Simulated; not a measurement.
Start from `CC([SiH3])Cl` and change one atom or group to get `[SiH3][CH](Cl)[AlH][SH]`.

PBE0-D4/def2-TZVP geometries, multiplicity 1. Each molecule was computed in one conformer, which needn't be the lowest. `[SiH3][CH](Cl)[AlH][SH]` holds a close contact that its SMILES doesn't draw: Al···Cl 2.52 Å.

```
                                                                                  property  `CC([SiH3])Cl`
                                                     HOMO–LUMO gap (B3LYP/def2-TZVPP) / eV            7.70
                                        size of the dipole moment (ωB97M-V/def2-TZVPP) / D            1.78
                                                     HOMO energy (ωB97M-V/def2-TZVPP) / eV          -10.23
                                                       HOMO–LUMO gap (PBE/def2-TZVPP) / eV            5.89
ideal-gas entropy at 298 K and 1 bar (rigid rotor, harmonic PBE0-D4/def2-TZVP) / J/(mol·K)             327
                                                        LUMO energy (PBE0/def2-TZVPP) / eV            0.18
```

Task: Give the same properties after the change, and the shifts. (Estimate.)

Result: the program gave:
| property | `[SiH3][CH](Cl)[AlH][SH]` | shift |
| --- | --- | --- |
| HOMO–LUMO gap (B3LYP/def2-TZVPP) / eV | 6.11 | -1.59 |
| size of the dipole moment (ωB97M-V/def2-TZVPP) / D | 2.12 | 0.34 |
| HOMO energy (ωB97M-V/def2-TZVPP) / eV | -9.71 | 0.52 |
| HOMO–LUMO gap (PBE/def2-TZVPP) / eV | 4.43 | -1.46 |
| ideal-gas entropy at 298 K and 1 bar (rigid rotor, harmonic PBE0-D4/def2-TZVP) / J/(mol·K) | 393 | 66 |
| LUMO energy (PBE0/def2-TZVPP) / eV | -0.95 | -1.13 |

With PBE0 the HOMO rises by 0.44 eV and the LUMO falls by 1.13 eV, so the gap narrows by about 1.57 eV. PBE moves the HOMO by 0.34 eV and ωB97M-V by 0.52 eV. Dipoles are sizes alone; their direction can turn.

Positive LUMOs are unbound, so they and the gaps depend on the basis.

B3LYP here is the variant with VWN-RPA as its local correlation; programs differ in this.

Wall-clock times of runs on species here (11 atoms): PBE0-D4/def2-TZVPP single point (2 runs), 2.9 to 5.5 s each; B97M-V/def2-TZVPP single point (2 runs), 9 to 9.5 s each; wB97M-V/def2-TZVPP single point (2 runs), 11 to 19 s each; PBE0-D4/def2-TZVP relaxation (2 runs), 20 to 62 s each; PBE0-D4/def2-TZVP vibrational analysis (2 runs), 2.2 to 4 min each. They ran on 4 threads of Arm Neoverse V1 or Intel Xeon Platinum 8375C. The hosts were shared, so the times are rough. The program was a development build.
